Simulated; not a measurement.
Results of a calculation; reference values are marked as such.
Species: Sg III. Configuration: [Rn] 5f14 6d3 7s1 (the NIST ground configuration). Level of theory: non-relativistic Kohn-Sham, LDA (Slater exchange, Perdew-Wang correlation), spin-polarised, spherical densities, point nucleus; open shells are filled with parallel spins first (spin-orbit coupling, left out, can overturn this in heavy ions); relativity is left out, which matters for an element this heavy (a radial shooting solver on a logarithmic mesh with Libxc functionals).

X-ray form factor f0, the Fourier transform of the density (f0(0) = 104):

sin(theta)/lambda (1/angstrom),f0 (electrons)
0.05,102.828
0.1,99.674
0.15,95.313
0.2,90.439
0.25,85.470
0.3,80.625
0.4,71.737
0.5,64.139
0.6,57.727
0.8,47.670
1,40.454
1.25,34.111
1.5,29.237
2,21.238

Run time: the run behind this needed 0.29 s of wall time on one thread (processor not recorded).
